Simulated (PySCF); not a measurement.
The aim was a calculation of H3ClGeTe (SMILES Cl[Te][GeH3]), singlet, at the geometry of the source list (all electrons, no relativity) with CASSCF(10,9)/STO-3G (PySCF).

The PySCF input:
```python
from pyscf import gto, scf, mcscf
import numpy

mol = gto.M(
    atom='''
Te   -1.125800   -0.603100    1.493600
Cl   -2.607300   -1.288000   -0.178700
Ge    0.628400    0.303900   -0.073100
H     1.753200   -0.643700   -0.389500
H     0.055000    0.730200   -1.386500
H     1.296600    1.500800    0.534200
''',
    basis='sto-3g',
    charge=0,
    spin=0,
    verbose=4,
)

mf = scf.RHF(mol)
mf.kernel()
mc = mcscf.CASSCF(mf, 10, 9)
mc.fix_spin_(ss=0.0)
mc.kernel()
occ = numpy.linalg.eigvalsh(mc.fcisolver.make_rdm1(mc.ci, mc.ncas, mc.nelecas))[::-1]
ss = mc.fcisolver.spin_square(mc.ci, mc.ncas, mc.nelecas)[0]
print('natural occupations', occ.round(4), ' <S^2>', round(ss, 4))
```

Output, abridged:

```
ecp = {}

******** <class 'pyscf.scf.hf.RHF'> ********
method = RHF
initial guess = minao
damping factor = 0
level_shift factor = 0
DIIS = <class 'pyscf.scf.diis.CDIIS'>
diis_start_cycle = 1
diis_space = 8
diis_damp = 0
SCF conv_tol = 1e-09
SCF conv_tol_grad = None
SCF max_cycles = 50
direct_scf = True
direct_scf_tol = 1e-13
Set gradient conv threshold to 3.16228e-05
Initial guess from minao.
init E= -9031.85338563249
  HOMO = -0.625260351201  LUMO = -0.415120083163531  gap/eV = 5.71821
cycle= 1 E= -9055.2238415002  delta_E= -23.4  |g|= 0.394  |ddm|=  3.1
  HOMO = -0.216230069560439  LUMO = 0.191889607376608  gap/eV = 11.10550
cycle= 2 E= -9055.28265756838  delta_E= -0.0588  |g|= 0.0376  |ddm|= 0.72
  HOMO = -0.254785058746181  LUMO = 0.171725532883666  gap/eV = 11.60594
cycle= 3 E= -9055.28362797766  delta_E= -0.00097  |g|= 0.0103  |ddm|= 0.0957
  HOMO = -0.257107410116715  LUMO = 0.168537042563234  gap/eV = 11.58238
cycle= 4 E= -9055.28371272906  delta_E= -8.48e-05  |g|= 0.00146  |ddm|= 0.0341
  HOMO = -0.257026907787541  LUMO = 0.168618844951675  gap/eV = 11.58241
cycle= 5 E= -9055.28371451863  delta_E= -1.79e-06  |g|= 0.000237  |ddm|= 0.005
  HOMO = -0.257070692086477  LUMO = 0.168604896547828  gap/eV = 11.58322
cycle= 6 E= -9055.28371457545  delta_E= -5.68e-08  |g|= 5.02e-05  |ddm|= 0.000915
  HOMO = -0.257060735189927  LUMO = 0.168607361389011  gap/eV = 11.58302
cycle= 7 E= -9055.28371457879  delta_E= -3.34e-09  |g|= 1.27e-05  |ddm|= 0.000241
  HOMO = -0.257063019147619  LUMO = 0.168606801397237  gap/eV = 11.58307
cycle= 8 E= -9055.28371457899  delta_E= -1.93e-10  |g|= 3.07e-06  |ddm|= 7.78e-05
  HOMO = -0.257062756066924  LUMO = 0.168606975677426  gap/eV = 11.58306
Extra cycle  E= -9055.28371457907  delta_E= -8e-11  |g|= 1.55e-06  |ddm|= 1.21e-05
converged SCF energy = -9055.28371457907
Traceback (most recent call last):
  File "input.py", line 23, in <module>
  File "site-packages/pyscf/mcscf/mc1step.py", line 870, in kernel
  File "site-packages/pyscf/mcscf/casci.py", line 875, in check_sanity
  File "site-packages/pyscf/mcscf/casci.py", line 825, in ncore
AssertionError
```

### Question
Diagnose this run.

### Answer
The numbers of orbitals and electrons are swapped; PySCF takes orbitals first. The run stops with an error: `AssertionError`. Mend: CASSCF(mf, 9, 10).
```diff
 mf.kernel()
-mc = mcscf.CASSCF(mf, 10, 9)
+mc = mcscf.CASSCF(mf, 9, 10)
 mc.fix_spin_(ss=0.0)
```
The mended run converges to -9055.33979 Eh.
